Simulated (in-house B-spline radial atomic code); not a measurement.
Orbital energies and mean radii along the 67-electron series, configuration [Kr] 4d10 4f14 5s2 5p5. The effective charge is n√(-2ε), a non-relativistic measure. Computed with a B-spline radial code for spherical atoms: Dirac-Hartree-Fock, average of the configuration, finite nuclei.

```csv
ion,Z,energy of 4d3/2 (Eh),mean radius of 4d3/2 (bohr),energy of 4p3/2 (Eh),mean radius of 4p3/2 (bohr),energy of 5p1/2 (Eh),mean radius of 5p1/2 (bohr),energy of 4d5/2 (Eh),mean radius of 4d5/2 (bohr),effective charge of 4d3/2
Re8+,75,-15.359,0.49306,-21.831,0.47774,-6.4667,1.0798,-14.841,0.50411,22.169
Os9+,76,?,?,?,?,?,?,?,?,?
Ir10+,77,-18.55,0.47067,-25.394,0.45919,-8.4568,1.0004,-17.949,0.48154,24.364
Pt11+,78,?,?,?,?,?,?,?,?,?
Au12+,79,-22.046,0.4499,-29.27,0.44172,-10.658,0.93251,-21.351,0.46061,26.561
Hg13+,80,-23.905,0.44011,-31.322,0.43338,-11.836,0.9021,-23.159,0.45075,27.658
Tl14+,81,?,?,?,?,?,?,?,?,?
Pb15+,82,-27.841,0.4216,-35.647,0.41746,-14.35,0.84706,-26.982,0.43212,29.848
Bi16+,83,-29.916,0.41287,-37.92,0.40987,-15.685,0.82204,-28.996,0.42334,30.941
Po17+,84,-32.062,0.40446,-40.264,0.40251,-17.072,0.79847,-31.078,0.41488,32.031
At18+,85,-34.279,0.39635,-42.68,0.39538,-18.512,0.77621,-33.227,0.40674,33.12
Rn19+,86,-36.566,0.38854,-45.168,0.38847,-20.004,0.75514,-35.442,0.3989,34.207
Fr20+,87,-38.923,0.38101,-47.727,0.38176,-21.55,0.73517,-37.723,0.39134,35.292
Ra21+,88,-41.349,0.37375,-50.357,0.37526,-23.149,0.71619,-40.071,0.38405,36.376
Ac22+,89,-43.845,0.36674,-53.057,0.36895,-24.801,0.69812,-42.484,0.37702,37.457
```

Fill in the row of Os9+.

energy of 4d3/2 (Eh): -16.915; mean radius of 4d3/2 (bohr): 0.48166; energy of 4p3/2 (Eh): -23.572; mean radius of 4p3/2 (bohr): 0.46833; energy of 5p1/2 (Eh): -7.4352; mean radius of 5p1/2 (bohr): 1.0384; energy of 4d5/2 (Eh): -16.358; mean radius of 4d5/2 (bohr): 0.49262; effective charge of 4d3/2: 23.266.

Fill in the row of Pt11+.

energy of 4d3/2 (Eh): -20.261; mean radius of 4d3/2 (bohr): 0.46009; energy of 4p3/2 (Eh): -27.294; mean radius of 4p3/2 (bohr): 0.45032; energy of 5p1/2 (Eh): -9.5311; mean radius of 5p1/2 (bohr): 0.96517; energy of 4d5/2 (Eh): -19.614; mean radius of 4d5/2 (bohr): 0.47087; effective charge of 4d3/2: 25.463.

Fill in the row of Tl14+.

energy of 4d3/2 (Eh): -25.837; mean radius of 4d3/2 (bohr): 0.43068; energy of 4p3/2 (Eh): -33.448; mean radius of 4p3/2 (bohr): 0.4253; energy of 5p1/2 (Eh): -13.067; mean radius of 5p1/2 (bohr): 0.87369; energy of 4d5/2 (Eh): -25.036; mean radius of 4d5/2 (bohr): 0.44125; effective charge of 4d3/2: 28.754.

How does the screening of 4d3/2 change?

Z less the effective charge goes from 52.83 at Z = 75 to 51.54 at Z = 89; as the effective charge is taken from the energy by the non-relativistic formula, relativistic binding enters this too.

Run times: 15 timed runs behind this took 0.81 to 2.3 s of wall time each (median 1.3 s), on one thread (processor not recorded).
